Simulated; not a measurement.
`[CH3][AlH-]([CH3])[OH+][SiH3]` → `[CH3][AlH-]([CH3])[OH2+]` + `[SiH2]`  (silylene formation by 1,1-elimination)

Computed with an electronic-structure code on PBE0-D4/def2-TZVP structures; ΔE is electronic, products minus reactants. CCSD(T)/CBS adds triple-zeta CCSD(T) − MP2 to the extrapolated MP2 energy (def2 sets, frozen cores). This one scheme is used for every species. Functionals use def2-TZVPP. One conformer a species, not always the lowest.

**Question.** Is it downhill or uphill in electronic energy at CCSD(T)/CBS, and by how much? (Best estimate.)

**Answer.** The program gave: Uphill: ΔE = +3.31 eV.

**Question.** What do these levels give: PBE-D4, BLYP-D4, r2SCAN0-D4, LC-ωPBE, MP2/def2-QZVPP, SCS-MP2/def2-QZVPP? (An estimate is asked.)

**Answer.** The program gave: PBE-D4 3.26, BLYP-D4 3.16, r2SCAN0-D4 3.54, LC-ωPBE 3.45, MP2/def2-QZVPP 3.50, SCS-MP2/def2-QZVPP 3.40 eV.

Largest T1 diagnostic among the species: 0.014.

In def2-TZVPP, CCSD(T) changes the Hartree–Fock value by +0.05 eV (the triples alone add +0.03 eV) and MP2 changes it by +0.27 eV. From BLYP to BHLYP (50 % exact exchange), in def2-TZVPP and without D4, ΔE moves by +0.34 eV.

Wall-clock times of runs on species here: PBE0-D4/def2-TZVP vibrational analysis (3 runs), 0.9 s to 5.6 min each. They ran on 2 to 4 threads of AMD EPYC 7R13 or Arm Neoverse V2 (where recorded), plus one NVIDIA H100 GPU for one of the runs. Some shared hosts and GPUs; development build.
